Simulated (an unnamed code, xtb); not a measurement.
# Two structures of CH3FSnTe

Structure a: `[CH3][Sn]([F])=[Te]`, a singlet. Structure b: a singlet given by its coordinates. Both are isolated molecules in the gas phase, relaxed with PBE0-D3(BJ)/def2-SVP.

a (Å):

```json
{"atom": "C", "x (Å)": "0.6816", "y (Å)": "-1.5401", "z (Å)": "-0.0763"}
{"atom": "F", "x (Å)": "1.2776", "y (Å)": "1.0636", "z (Å)": "-1.6866"}
{"atom": "Sn", "x (Å)": "0.1556", "y (Å)": "-0.5186", "z (Å)": "-1.8784"}
{"atom": "Te", "x (Å)": "-1.3396", "y (Å)": "-0.8177", "z (Å)": "-3.8883"}
{"atom": "H", "x (Å)": "1.7651", "y (Å)": "-1.7223", "z (Å)": "-0.0938"}
{"atom": "H", "x (Å)": "0.4337", "y (Å)": "-0.8843", "z (Å)": "0.7698"}
{"atom": "H", "x (Å)": "0.1285", "y (Å)": "-2.4855", "z (Å)": "-0.0117"}
```

b (Å):

```csv
atom,x (Å),y (Å),z (Å)
C,1.7095,0.4629,-1.2036
F,-0.3829,-1.1265,0.1801
Sn,-0.4719,0.0729,-1.3855
Te,2.0649,-1.2841,-2.4710
H,2.1259,0.2070,-0.2186
H,2.2206,1.3287,-1.6438
H,2.0162,-0.3985,-3.8825
```

Close contacts (Å): C1–Sn3 2.22, C1–Te4 2.19, F2–Sn3 1.97, Sn3–Te4 3.07, C1–H5 1.10, C1–H6 1.10, Te4–H7 1.67.

Estimate which is lower in electronic energy at CCSD(T)/def2-SVP + ΔMP2/def2-TZVPP, and by roughly how much.

The CCSD(T)/def2-SVP + ΔMP2/def2-TZVPP calculation puts structure a lower, by 0.670 eV.

Level by level:

| level | geometry | E(b) − E(a) (eV) | departure from the last row (eV) | job, with rough time for the two |
| --- | --- | --- | --- | --- |
| GFN2-xTB | GFN2-xTB | +0.148 | −0.522 | optimisation |
| HF/STO-3G | GFN2-xTB | +1.653 | +0.983 | single point, 13 s |
| r2SCAN-D4/def2-SVP | GFN2-xTB | +0.781 | +0.111 | single point, 16 s |
| PBE0-D3(BJ)/def2-SVP | PBE0-D3(BJ)/def2-SVP | +0.857 | +0.187 | optimisation, 9.1 min |
| HF/def2-SVP | PBE0-D3(BJ)/def2-SVP | +1.123 | +0.453 | part of the CCSD(T) run |
| MP2/def2-SVP | PBE0-D3(BJ)/def2-SVP | +1.147 | +0.477 | part of the CCSD(T) run |
| CCSD(T)/def2-SVP | PBE0-D3(BJ)/def2-SVP | +1.020 | +0.350 | single point |
| CCSD(T)/def2-SVP + ΔMP2/def2-TZVPP | PBE0-D3(BJ)/def2-SVP | +0.670 |  | single point, 2.9 min |

None of the levels shown reverses the order. The largest departure from CCSD(T)/def2-SVP + ΔMP2/def2-TZVPP is that of HF/STO-3G, 0.983 eV. The last row adds to CCSD(T) the change of the MP2 difference between the two basis sets, here −0.350 eV, a large step that makes the value less sure.

With harmonic frequencies from PBE0-D3(BJ)/def2-SVP (ideal gas, rigid rotor, one conformer each, 298.15 K, 1 atm): on the last row, ΔE + ΔZPE = +0.559 eV. A mode under 50 cm⁻¹ makes harmonic enthalpies and free energies unreliable, so none is given.

The correlated steps freeze 10 core orbitals; the filled d shell of Sn and Te is correlated, in a basis made for valence electrons. Atoms past krypton carry core potentials in the def2 sets, other sets are all-electron and non-relativistic, and no spin–orbit term is included. Codes used: unnamed code, xtb 6.7.1; the last row on 1 thread of AMD EPYC (Zen 3) on a shared host.
